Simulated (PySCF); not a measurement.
# 29Si chemical shifts

[PySCF: shielding tensors at PBE0/pcSseg-1 (GIAO); GFN2-xTB structure; one averaged value for each set of equivalent atoms; non-relativistic; a single conformation; in vacuum]

Shieldings were converted by a linear fit to measured shifts: 29Si: δ = 279.94 − 0.822σ (rms 8.9 ppm, 72 shifts, 25.8 ppm with the 6 outliers that the fit left out vs TMS, solution or neat liquid). Occasional misses reach two or three times the rms, and more in compound classes unlike the fitted ones.

Q: Give the 29Si shifts of `ClC[SiH2]C1=C[C@H]1C1CC1`, `C=C1C[C@@H](C2(Cl)CC2)[SiH2]1`, `C[C@@H]([SiH3])[Si@@](N)(P)C[SiH3]`, `Cc1cc([SiH2]O)co1`, `CC(=S)/C([SiH3])=C\[SiH3]`.

A: 
```csv
compound,environment,δ (ppm)
ClC[SiH2]C1=C[C@H]1C1CC1,"silicon bonded to 2 C, 2 H",-52.5
C=C1C[C@@H](C2(Cl)CC2)[SiH2]1,"silicon bonded to 2 C, 2 H, in a 4-membered ring",-42.9
[CH3:1][C@@H:2]([SiH3:3])[Si@@:4]([NH2:5])([PH2:6])[CH2:7][SiH3:8],"Si4: silicon bonded to 2 C, N, P",4.9
[CH3:1][C@@H:2]([SiH3:3])[Si@@:4]([NH2:5])([PH2:6])[CH2:7][SiH3:8],"Si3: silicon bonded to C, 3 H",-64.8
[CH3:1][C@@H:2]([SiH3:3])[Si@@:4]([NH2:5])([PH2:6])[CH2:7][SiH3:8],"Si8: silicon bonded to C, 3 H",-71.3
Cc1cc([SiH2]O)co1,"silicon bonded to C, O, 2 H",-31.3
[CH3:1][C:2](=[S:3])/[C:4]([SiH3:5])=[CH:6]\[SiH3:7],"Si5: silicon bonded to C, 3 H",-62.4
[CH3:1][C:2](=[S:3])/[C:4]([SiH3:5])=[CH:6]\[SiH3:7],"Si7: silicon bonded to C, 3 H",-80.6
```

Q: Match the shifts 0.1, -32.5, -46.6 ppm to `C=C[C@@H]([SiH3])c1cccs1`, `C=C1C[C@H]1[SiH2]C1(Cl)CC1`, `C#CC(=O)O[SiH](C)C`.

A: 0.1: C#CC(=O)O[SiH](C)C (silicon bonded to 2 C, O, H); -32.5: C=C1C[C@H]1[SiH2]C1(Cl)CC1 (silicon bonded to 2 C, 2 H); -46.6: C=C[C@@H]([SiH3])c1cccs1 (silicon bonded to C, 3 H).

Timing: 8 timed runs behind this (PBE0/pcSseg-1 NMR shielding; inputs of 16 to 24 atoms) needed 31 to 88 s of wall time each (median 58 s), on one thread of various Arm Neoverse processors (where recorded). Some hosts were shared, so the times are rough.
